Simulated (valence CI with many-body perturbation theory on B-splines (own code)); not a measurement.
# E1 transitions of Th⁷⁶⁺

Computed by valence CI with perturbative core correlation (CI+MBPT): four valence electrons over a frozen Dirac-Fock core [Ne], a basis of 11 s, 11 p, 9 d, 7 f, 5 g, 2 h, 1 i functions for each j, with the one-electron correlation potential Σ1, the two-electron term Σ2, the three-electron term Σ3, Breit, model QED; selected CI, second order for the rest (own B-spline code, finite nucleus).

The last digits are not significant, and no measured levels were compared; by estimate large intervals hold to a few tenths of a per cent, small ones and those within an open d or f shell to about a per cent.

Lines 201 to 250 of 275 in falling wavelength, among levels below 201.00 Ry, chosen from the strongest by gf and those to the six lowest levels. Wavelengths and rates use the calculated energies. Electric multipoles are in the length gauge, E1 and E2 with the static RPA response of the core. Weak lines are less certain than strong ones. Lines between different terms over intervals too small for the method are left out, as are lines whose strength nearly cancels. The highest levels of a list are the least certain.

Levels are named by their leading jj configuration (3d3/2^4 stands for four electrons in 3d with j = 3/2), which in mixed levels can hold well under half, so a name can repeat and another be missing. Letters in brackets count levels of one name in rising energy.

| λ vac (Å) | Upper | Lower | A (s⁻¹) | S (a.u.) with core polarisation | S without |
| --- | --- | --- | --- | --- | --- |
| 9.822 | (3s^2 3p3/2 3d3/2) J=1 | (3s^2 3p1/2 3p3/2) J=1 | 2.28e+13 | 3.20e-02 | 3.24e-02 |
| 9.817 | (3s^2 3p3/2 3d3/2) J=0 | (3s^2 3p1/2 3p3/2) J=1 | 1.95e+13 | 9.10e-03 | 9.22e-03 |
| 9.812 | (3s^2 3p3/2 3d3/2) J=2 | (3s^2 3p1/2 3p3/2) J=1 | 8.12e+12 | 1.89e-02 | 1.92e-02 |
| 9.798 | (3s^2 3p1/2 3d3/2) J=1 | (3s^2 3p1/2^2) J=0 | 2.80e+13 | 3.90e-02 | 3.95e-02 |
| 9.786 | (3s^2 3d3/2 3d5/2) J=1 | (3s^2 3p1/2 3d5/2) J=2 | 2.29e+13 | 3.17e-02 | 3.21e-02 |
| 9.779 | (3s 3p1/2 3d3/2^2) J=1 [b] | (3s 3p1/2^2 3d3/2) J=1 | 1.31e+13 | 1.82e-02 | 1.84e-02 |
| 9.754 | (3s 3p1/2 3d3/2^2) J=2 [c] | (3s 3p1/2^2 3d3/2) J=1 | 4.53e+12 | 1.04e-02 | 1.05e-02 |
| 9.654 | (3s 3p1/2 3p3/2 3d3/2) J=2 [d] | (3s 3p1/2^2 3p3/2) J=2 | 4.09e+12 | 9.09e-03 | 9.20e-03 |
| 9.630 | (3s 3p1/2 3p3/2 3d3/2) J=1 [d] | (3s 3p1/2^2 3p3/2) J=2 | 1.49e+11 | 1.97e-04 | 2.00e-04 |
| 9.605 | (3s^2 3d3/2^2) J=2 | (3s^2 3p1/2 3d3/2) J=2 | 1.25e+13 | 2.72e-02 | 2.76e-02 |
| 9.492 | (3s^2 3d3/2^2) J=2 | (3s 3p1/2^2 3p3/2) J=1 | 9.05e+08 | 1.91e-06 | 1.91e-06 |
| 9.270 | (3s^2 3d3/2^2) J=2 | (3s 3p1/2^2 3p3/2) J=2 | 1.61e+11 | 3.16e-04 | 3.20e-04 |
| 9.263 | (3s^2 3d3/2^2) J=0 | (3s 3p1/2^2 3p3/2) J=1 | 2.87e+11 | 1.13e-04 | 1.14e-04 |
| 9.120 | (3s 3p1/2 3p3/2 3d5/2) J=2 [a] | (3s^2 3p1/2 3d3/2) J=2 | 1.37e+10 | 2.57e-05 | 2.60e-05 |
| 9.042 | (3s 3p1/2 3p3/2 3d5/2) J=3 [a] | (3s^2 3p1/2 3d3/2) J=2 | 1.44e+09 | 3.67e-06 | 3.71e-06 |
| 9.018 | (3s 3p1/2 3p3/2 3d5/2) J=2 [a] | (3s 3p1/2^2 3p3/2) J=1 | 4.30e+10 | 7.77e-05 | 7.87e-05 |
| 8.952 | (3s 3p1/2 3p3/2 3d5/2) J=3 [b] | (3s^2 3p1/2 3d3/2) J=2 | 1.94e+09 | 4.82e-06 | 4.88e-06 |
| 8.938 | (3s 3p1/2 3p3/2 3d5/2) J=1 [a] | (3s^2 3p1/2 3d3/2) J=2 | 5.21e+10 | 5.51e-05 | 5.58e-05 |
| 8.889 | (3s 3p1/2 3p3/2 3d5/2) J=2 [b] | (3s^2 3p1/2 3d3/2) J=2 | 2.76e+11 | 4.79e-04 | 4.85e-04 |
| 8.841 | (3s 3p1/2 3p3/2 3d5/2) J=1 [a] | (3s 3p1/2^2 3p3/2) J=1 | 3.22e+11 | 3.30e-04 | 3.34e-04 |
| 8.835 | (3s 3p1/2 3p3/2 3d5/2) J=3 [c] | (3s^2 3p1/2 3d3/2) J=2 | 6.98e+09 | 1.66e-05 | 1.68e-05 |
| 8.817 | (3s 3p1/2 3p3/2 3d5/2) J=2 [a] | (3s 3p1/2^2 3p3/2) J=2 | 2.01e+11 | 3.39e-04 | 3.44e-04 |
| 8.793 | (3s 3p1/2 3p3/2 3d5/2) J=2 [b] | (3s 3p1/2^2 3p3/2) J=1 | 1.50e+11 | 2.52e-04 | 2.55e-04 |
| 8.793 | (3s 3p1/2 3p3/2 3d5/2) J=1 [b] | (3s^2 3p1/2 3d3/2) J=2 | 4.24e+07 | 4.26e-08 | 4.39e-08 |
| 8.745 | (3s 3p1/2 3p3/2 3d5/2) J=3 [a] | (3s 3p1/2^2 3p3/2) J=2 | 1.21e+11 | 2.81e-04 | 2.84e-04 |
| 8.709 | (3s^2 3p3/2 3d5/2) J=2 | (3s^2 3p1/2 3p3/2) J=2 | 8.20e+10 | 1.34e-04 | 1.35e-04 |
| 8.698 | (3s 3p1/2 3p3/2 3d5/2) J=1 [b] | (3s 3p1/2^2 3p3/2) J=1 | 6.40e+10 | 6.23e-05 | 6.32e-05 |
| 8.694 | (3s 3p1/2 3p3/2 3d5/2) J=1 [c] | (3s^2 3p1/2 3d3/2) J=2 | 9.08e+09 | 8.83e-06 | 8.93e-06 |
| 8.689 | (3s 3p1/2 3p3/2 3d5/2) J=2 [c] | (3s^2 3p1/2 3d3/2) J=2 | 7.45e+09 | 1.21e-05 | 1.22e-05 |
| 8.688 | (3s 3p1/2 3p3/2 3d5/2) J=3 [d] | (3s^2 3p1/2 3d3/2) J=2 | 1.43e+08 | 3.24e-07 | 3.32e-07 |
| 8.661 | (3s 3p1/2 3p3/2 3d5/2) J=3 [b] | (3s 3p1/2^2 3p3/2) J=2 | 1.48e+10 | 3.33e-05 | 3.37e-05 |
| 8.648 | (3s 3p1/2 3p3/2 3d5/2) J=1 [a] | (3s 3p1/2^2 3p3/2) J=2 | 7.28e+09 | 6.97e-06 | 7.07e-06 |
| 8.641 | (3s^2 3p3/2 3d5/2) J=2 | (3s^2 3p1/2 3p3/2) J=1 | 1.52e+09 | 2.42e-06 | 2.46e-06 |
| 8.611 | (3s 3p1/2 3p3/2 3d5/2) J=2 [d] | (3s^2 3p1/2 3d3/2) J=2 | 2.68e+09 | 4.22e-06 | 4.27e-06 |
| 8.602 | (3s 3p1/2 3p3/2 3d5/2) J=2 [b] | (3s 3p1/2^2 3p3/2) J=2 | 2.49e+11 | 3.91e-04 | 3.95e-04 |
| 8.601 | (3s 3p1/2 3p3/2 3d5/2) J=1 [c] | (3s 3p1/2^2 3p3/2) J=1 | 1.28e+10 | 1.21e-05 | 1.22e-05 |
| 8.597 | (3s 3p1/2 3p3/2 3d5/2) J=2 [c] | (3s 3p1/2^2 3p3/2) J=1 | 8.55e+10 | 1.34e-04 | 1.36e-04 |
| 8.582 | (3s 3p1/2 3p3/2 3d5/2) J=0 | (3s 3p1/2^2 3p3/2) J=1 | 1.03e+12 | 3.22e-04 | 3.26e-04 |
| 8.556 | (3s^2 3p3/2 3d5/2) J=3 | (3s^2 3p1/2 3p3/2) J=2 | 2.38e+08 | 5.15e-07 | 5.16e-07 |
| 8.551 | (3s 3p1/2 3p3/2 3d5/2) J=3 [c] | (3s 3p1/2^2 3p3/2) J=2 | 2.92e+11 | 6.32e-04 | 6.40e-04 |
| 8.520 | (3s 3p1/2 3p3/2 3d5/2) J=2 [d] | (3s 3p1/2^2 3p3/2) J=1 | 7.85e+10 | 1.20e-04 | 1.21e-04 |
| 8.511 | (3s 3p1/2 3p3/2 3d5/2) J=1 [b] | (3s 3p1/2^2 3p3/2) J=2 | 1.31e+11 | 1.19e-04 | 1.21e-04 |
| 8.472 | (3s^2 3p3/2 3d5/2) J=1 | (3s^2 3p1/2 3p3/2) J=2 | 1.25e+11 | 1.13e-04 | 1.14e-04 |
| 8.419 | (3s 3p1/2 3p3/2 3d5/2) J=1 [c] | (3s 3p1/2^2 3p3/2) J=2 | 1.59e+10 | 1.41e-05 | 1.42e-05 |
| 8.414 | (3s 3p1/2 3p3/2 3d5/2) J=2 [c] | (3s 3p1/2^2 3p3/2) J=2 | 3.04e+10 | 4.47e-05 | 4.53e-05 |
| 8.413 | (3s 3p1/2 3p3/2 3d5/2) J=3 [d] | (3s 3p1/2^2 3p3/2) J=2 | 1.16e+09 | 2.38e-06 | 2.42e-06 |
| 8.408 | (3s^2 3p3/2 3d5/2) J=1 | (3s^2 3p1/2 3p3/2) J=1 | 8.94e+09 | 7.87e-06 | 7.97e-06 |
| 8.403 | (3s^2 3d3/2 3d5/2) J=3 | (3s^2 3p1/2 3d3/2) J=2 | 2.39e+08 | 4.89e-07 | 4.91e-07 |
| 8.341 | (3s 3p1/2 3p3/2 3d5/2) J=2 [d] | (3s 3p1/2^2 3p3/2) J=2 | 1.42e+11 | 2.04e-04 | 2.07e-04 |
| 8.332 | (3s^2 3d3/2 3d5/2) J=2 | (3s^2 3p1/2 3d3/2) J=2 | 2.75e+10 | 3.93e-05 | 3.98e-05 |

The calculation behind this needed 3.4 min (wall time) on one thread of Arm Neoverse V1. The host was shared with other jobs.
